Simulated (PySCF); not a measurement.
From one molecule to another.

First species: C₅H₈F₃PS.
SMILES: `C[P@](=S)(C(F)(F)F)/C=C/C`

Second species: C6H11FO2Si.
SMILES: `FCC/C([SiH2]O)=C\C(C)=O`

Levels: PBE0/pcSseg-1 for HOMO energy, LUMO energy and HOMO–LUMO gap. Geometries: GFN2-xTB. All species are isolated and taken at one optimised geometry, non-relativistic unless stated; the electronic structure was computed with PySCF and density fitting.

Dipoles, sizes and rotational constants follow the conformer. The torsions of the flexible species, by atom-mapped SMILES:
- `[CH3:1]/[CH:2]=[CH:3]/[P@@:4]([CH3:5])(=[S:6])[C:7]([F:8])([F:9])[F:10]`: C2–C3–P4–C5 -134°, C3–P4–C7–F8 -69°

The conformers of `CC(=O)/C=C(\CCF)[SiH2]O` aren't listed.

Values for the first species:

```
HOMO energy   : -6.96 eV
LUMO energy   : -0.98 eV
HOMO–LUMO gap : 5.98 eV
```

Task: Estimate the same properties for the second species, and the change in each.

Result: 
```tsv
property	first	second	second less first
HOMO energy	-6.96 eV	-7.33 eV	-0.37 eV
LUMO energy	-0.98 eV	-2.06 eV	-1.08 eV
HOMO–LUMO gap	5.98 eV	5.27 eV	-0.71 eV
```

Run times: two timed runs behind this (PBE0/pcSseg-1 NMR shielding; inputs of 18 to 21 atoms) took 49 s of wall time each, on one thread of Arm Neoverse V1 (where recorded). Some hosts were shared with other jobs, which can slow a run.
